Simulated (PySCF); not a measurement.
Compound: PdCpH(PH3), C₅H₉PPd (singlet state).
Geometry (PBE0-D3(BJ)/def2-SVP, Å), atoms numbered from 1 in this order:
```
atom  x, y, z in Å
Pd1    0.1375   -0.0943   -0.6613
C2     1.7074   -0.1080    0.9318
C3     0.7926   -1.1297    1.3591
C4    -0.4300   -0.4976    1.6426
C5    -0.2569    0.9244    1.4805
C6     1.0727    1.1697    1.0982
H7     2.7537   -0.2643    0.6714
H8     1.0015   -2.1968    1.4081
H9    -1.3470   -0.9886    1.9674
H10   -1.0195    1.6789    1.6721
H11    1.5303    2.1409    0.9192
H12    1.0349   -0.3428   -1.8912
P13   -1.3940   -0.0831   -2.2422
H14   -1.5395   -1.2259   -3.0724
H15   -1.3062    0.8832   -3.2793
H16   -2.7718    0.1002   -1.9375
```

The closed-shell ground state was solved at several levels (PySCF, density fitting, gas phase). Atoms past krypton carry effective core potentials; spin–orbit coupling is left out.

| level | basis functions | total energy (Eh) | HOMO (eV) | LUMO (eV) | gap (eV) | dipole (D) |
| --- | --- | --- | --- | --- | --- | --- |
| PBE0/pcSseg-1 (def2-TZVP on Pd) | 194 | -664.7806 | -5.49 | -1.18 | 4.31 | 2.87 |
| KT2/pcSseg-1 (def2-TZVP on Pd) | 194 | -672.3009 | -4.55 | -2.10 | 2.45 | 2.49 |

Problem. What might CAM-B3LYP/def2-SVPD (230 basis functions) give for the same quantities?

Solution. Total energy -664.7671 Eh, HOMO -6.70 eV, LUMO -0.26 eV, gap 6.44 eV, dipole 2.87 D.

Problem. Over all these levels, which gives the widest orbital gap and which the narrowest?

Solution. CAM-B3LYP/def2-SVPD (range-separated hybrid) has the widest, 6.44 eV, and KT2/pcSseg-1 (def2-TZVP on Pd) (GGA) the narrowest, 2.45 eV. Functional and basis both differ between the two, so the spread mixes both effects.

Problem. How far do the dipole and the HOMO energy spread over the levels?

Solution. The dipole runs from 2.49 to 2.87 D (mean 2.74 D) and the HOMO from -6.70 to -4.55 eV.

Wall times with 16 atoms in the input: KT2/pcSseg-1 Pd:def2-TZVP NMR shielding, 91 s; PBE0/pcSseg-1 Pd:def2-TZVP NMR shielding, 1.7 min; TDDFT CAM-B3LYP/def2-SVPD, 7.6 min. They ran on one thread of Intel Xeon at 2.5 GHz. This isn't a like-for-like benchmark. The hosts were shared, so the times are rough.
